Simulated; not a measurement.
Reactions of FGeH5OSSi (`[OH][GeH]([F])[S][SiH3]`).

Gas-phase electronic energies from the program, PBE0-D4/def2-TZVP geometries. CCSD(T)/CBS is the MP2 limit (def2-TZVPP, def2-QZVPP) plus CCSD(T) − MP2 in def2-TZVPP, frozen cores. This one scheme is used for every species. For Ge outer-core shells are correlated without core-valence functions, which leaves a few kJ/mol of doubt a bond. Scalar relativity is left out up to krypton. One conformer a species, not always the lowest.

```tsv
reaction	CCSD/CBS(def2) (eV)	CCSD(T)/CBS(def2) (eV)
`[OH][GeH]([F])[S][SiH3]` + `OC(O)[SiH3]` → `OC([SiH3])O[SiH3]` + `[OH][GeH]([F])[SH]`	-0.24	-0.21
`[OH][GeH]([F])[S][SiH3]` + `CN(C)N` → `CN(C)N[SiH3]` + `[OH][GeH]([F])[SH]`	0.32	0.34
`[OH][GeH]([F])[S][SiH3]` + ethanol → `CCO[SiH3]` + `[OH][GeH]([F])[SH]`	-0.29	-0.26
`[OH][GeH]([F])[S][SiH3]` + H₂O → `[OH][GeH]([OH])[F]` + `[SiH3]S`	0.12	0.15
`[OH][GeH]([F])[S][SiH3]` + `[NH2][AlH2]` → `[AlH2][NH][SiH3]` + `[OH][GeH]([F])[SH]`	0.09	0.11
`[OH][GeH]([F])[S][SiH3]` + `C[CH2][AlH][OH]` → `C[CH2][AlH][O][SiH3]` + `[OH][GeH]([F])[SH]`	-0.53	-0.49
`[OH][GeH]([F])[S][SiH3]` + `O=C(O)O` → `O=C(O)O[SiH3]` + `[OH][GeH]([F])[SH]`	-0.22	-0.20
```

Largest T1 diagnostic: 0.014, for `O=C(O)O`.

Wall times of runs on species here (3 to 15 atoms): PBE0-D4/def2-TZVPP single point (17 runs), 0.2 to 4.9 s each on 2 to 4 threads; CCSD(T)/def2-TZVPP single point (17 runs), 0.3 s to 13 min each on 2 to 4 threads, plus one NVIDIA H100 GPU for one of the runs. They ran on various AMD EPYC and Arm Neoverse processors (where recorded). Some hosts and some GPUs were shared, and the program was a development build.
